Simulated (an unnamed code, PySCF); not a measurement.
Energy difference 2 R1 → P1, each structure at its B3LYP-D3(BJ)/def2-TZVP stationary point, reached from a drawn start (curvature not checked).
R1, Br2Ni (SMILES [Br][Ni][Br]) (charge 0, multiplicity 3, Z-matrix in Å and degrees):
```
Ni
Br 1 2.2177
Br 1 2.2177 2 179.94
```
P1, Br4Ni2 (SMILES [Br][Ni]1<-[Br][Ni]([Br])<-[Br]1) (charge 0, multiplicity 5):
```xyz
6

Ni     1.6364     0.0028    -0.3016
Ni    -1.6375    -0.0064    -0.2958
Br    -0.0056     1.7810    -0.3182
Br     0.0046    -1.7847    -0.2997
Br     3.6898     0.0128     0.6012
Br    -3.6876    -0.0054     0.6142
```

P less R. No zero-point or thermal terms; open shells are unrestricted; no spin–orbit coupling. One arrangement of each flexible species, with no search for the lowest. The spin states of the d-block species are the ones drawn and need not be the lowest.

Programs: unnamed code (Gaussian orbitals); PySCF for the D3/D4 terms. All values are computed, each at the level named.

Task: One of these levels gives -23.13 kcal/mol for the reaction energy. Which one is it?
A) PBE-D3(BJ)/def2-TZVPP
B) HF/def2-TZVPP
C) PBE0-D3(BJ)/def2-TZVPP

Result: B, HF/def2-TZVPP. The others give -28.71 (PBE-D3(BJ)/def2-TZVPP), -33.91 (PBE0-D3(BJ)/def2-TZVPP)

The unnamed code is a program for electronic structure.
